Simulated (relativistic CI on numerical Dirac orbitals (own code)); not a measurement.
## Slater and spin-orbit integrals, Th71+

Calculated at this level of theory: Dirac-Coulomb-Breit CI, KLI orbitals optimised for each configuration, model QED, unscaled Slater integrals (own radial code, finite nucleus).

Slater integrals F^k, G^k are unscaled and averaged over j, outside the closed core [Ne]; ζ comes from projecting the Hamiltonian with its Breit term on Σ l·s of the shell.

- 3s²3p⁶3d: ζ(3d) = 619630 cm⁻¹; <r>(3d) = 0.1301, <r^2>(3d) = 0.01954 (bohr units).
- 3s²3p⁵3d²: ζ(3p) = 4.8215e+06, F^2(3d,3d) = 787650, F^4(3d,3d) = 509660, F^2(3p,3d) = 676860, G^1(3p,3d) = 709030, G^3(3p,3d) = 475890, ζ(3d) = 616020 cm⁻¹; <r>(3p) = 0.1445, <r^2>(3p) = 0.02434, <r>(3d) = 0.1302, <r^2>(3d) = 0.01957 (bohr units).
- 3s3p⁶3d²: F^2(3d,3d) = 787400, F^4(3d,3d) = 509490, G^2(3s,3d) = 566250, ζ(3d) = 618250 cm⁻¹; <r>(3s) = 0.1441, <r^2>(3s) = 0.02387, <r>(3d) = 0.1302, <r^2>(3d) = 0.01959 (bohr units).

(1) Give the Racah parameters of the d shell in 3s²3p⁵3d².

Averages of the first 10 configurations, taken without configuration mixing, which lowers the lowest level and can move excited configurations by several eV; other configurations of the list can lie among them:

```tsv
Configuration	Parity	States	Average energy above the lowest level (eV)
3s²3p⁶3d	even	10	116.3
3s²3p⁵3d²	odd	270	880.1
3s3p⁶3d²	even	90	1782.0
3s²3p⁶4s	even	2	3364.2
3s²3p⁶4p	odd	6	3713.0
3s²3p⁶4d	even	10	4025.7
3s²3p⁵3d4s	odd	120	4114.8
3s²3p⁶4f	odd	14	4204.3
3s²3p⁵3d4p	even	360	4464.1
3p⁶3d³	even	120	3462.8
```

## Answers

(1) B = F²/49 − 5F⁴/441 = 10296 cm⁻¹ and C = 35F⁴/441 = 40449 cm⁻¹.

Time and hardware: the calculation behind this took 0.36 s of wall time on one thread of Intel Xeon 6975P-C (Granite Rapids). The host was shared, so the time is rough.
